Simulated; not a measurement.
Basis-set extrapolation for `CB1[SiH2]C[SiH2]1` (PBE0-D4/def2-TZVP geometry, frozen core). Multiplicity 1, RHF reference.

```csv
,def2-TZVPP,def2-QZVPP
HF,-683.543504,-683.565833
MP2 correlation,-0.689543,-0.735315
CCSD(T) correlation,-0.790223,not run
```

Energies in hartree. Use E(X) = E(∞) + A·exp(−7.88·√X) for Hartree–Fock and E(X) = E(∞) + B·X^(−2.97) for correlation, with X = 3 and 4, and add CCSD(T) minus MP2 of the smaller set to the MP2 limit.

Question: What is the CCSD(T) energy at the basis-set limit?

Answer: HF limit: -683.565833 + (-0.022329) × 0.13774 = -683.56891. MP2 limit: -0.735315 + (-0.045772) × 0.74074 = -0.76922. Higher-order term: -0.790223 − (-0.689543) = -0.10068. Total: -684.43881 hartree, 275.9 kJ/mol below CCSD(T)/def2-TZVPP.

Wall times of runs on this molecule (14 atoms): PBE0-D4/def2-TZVPP single point, 6.5 s; CCSD(T)/def2-TZVPP single point, 16 min. They ran on 4 threads of Arm Neoverse V1. The hosts were shared with other jobs. The program was a development build.
